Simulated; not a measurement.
Species: neutral selenium. Configuration: [Ar] 3d10 4s1.75 4p4 5s0.25 (fractional occupations, a model configuration). Method: scalar-relativistic Kohn-Sham, exchange-only B88, spin-polarised, spherical densities, finite nucleus; open shells are filled with parallel spins first; Fermi nuclear charge, rms radius 4.14 fm; computed with a radial shooting solver on a logarithmic mesh with Libxc functionals.

Local quantities along the radius. ELF = 1/(1 + alpha^2) is the electron localisation function; alpha = (tau - tau_W)/tau_unif compares the Pauli kinetic energy density with that of the uniform gas (summed over spins); 4 pi r^2 rho is in e/bohr; s = |grad rho|/(2 (3 pi^2)^(1/3) rho^(4/3)) is the reduced gradient; -r V(r) is the screened charge that the Kohn-Sham potential of spin up presents (atomic units). tau is taken from the large components.

| r (bohr) | ELF | alpha | 4 pi r^2 rho | s | -r V(r) |
|---|---|---|---|---|---|
| 0.003741 | 1.000 | 0.02114 | 4.271 | 0.4734 | 33.51 |
| 0.005111 | 0.999 | 0.02365 | 7.121 | 0.4653 | 33.31 |
| 0.006927 | 0.999 | 0.02780 | 11.34 | 0.4679 | 33.05 |
| 0.009463 | 0.999 | 0.03518 | 17.48 | 0.4820 | 32.68 |
| 0.01282 | 0.998 | 0.04834 | 25.09 | 0.5090 | 32.21 |
| 0.01752 | 0.994 | 0.07544 | 33.49 | 0.5537 | 31.57 |
| 0.02394 | 0.981 | 0.1374 | 40.09 | 0.6201 | 30.74 |
| 0.03244 | 0.921 | 0.2922 | 41.98 | 0.7026 | 29.70 |
| 0.04432 | 0.662 | 0.7153 | 38.60 | 0.7592 | 28.37 |
| 0.06054 | 0.328 | 1.432 | 34.50 | 0.6338 | 26.73 |
| 0.08205 | 0.359 | 1.335 | 37.14 | 0.3570 | 24.82 |
| 0.1121 | 0.668 | 0.7046 | 46.37 | 0.3045 | 22.58 |
| 0.1531 | 0.791 | 0.5135 | 48.77 | 0.4554 | 19.99 |
| 0.2075 | 0.572 | 0.8650 | 37.02 | 0.6340 | 17.20 |
| 0.2835 | 0.242 | 1.770 | 26.48 | 0.4484 | 14.14 |
| 0.3843 | 0.527 | 0.9477 | 30.23 | 0.2105 | 11.20 |
| 0.525 | 0.772 | 0.5441 | 31.89 | 0.3811 | 8.274 |
| 0.7172 | 0.684 | 0.6798 | 20.11 | 0.6671 | 5.837 |
| 0.972 | 0.304 | 1.515 | 8.517 | 0.9240 | 4.088 |
| 1.328 | 0.255 | 1.708 | 4.369 | 0.6502 | 2.837 |
| 1.814 | 0.706 | 0.6446 | 3.367 | 0.6272 | 1.985 |
| 2.459 | 0.756 | 0.5675 | 1.984 | 0.9971 | 1.317 |
| 3.359 | 0.453 | 1.100 | 0.7088 | 1.705 | 0.8397 |
| 4.589 | 0.069 | 3.683 | 0.1719 | 2.721 | 0.5532 |
| 6.219 | 0.046 | 4.559 | 0.05331 | 2.564 | 0.4240 |
| 8.496 | 0.688 | 0.6738 | 0.02614 | 2.763 | 0.3653 |
| 11.51 | 0.997 | 0.05610 | 0.009520 | 4.993 | 0.2968 |
| 15.73 | 1.000 | 0.002943 | 0.001621 | 11.63 | 0.2268 |
| 21.49 | 1.000 | 0.00008264 | 0.0001038 | 36.41 | 0.1605 |

On this mesh the ELF has minima near r = 0.070, 0.28, 1.1, 5.3 bohr, which separate the shells, and maxima near 0.15 (0.79), 0.52 (0.77), 2.1 (0.78).

The calculation behind this took 0.24 s on one thread (processor not recorded).
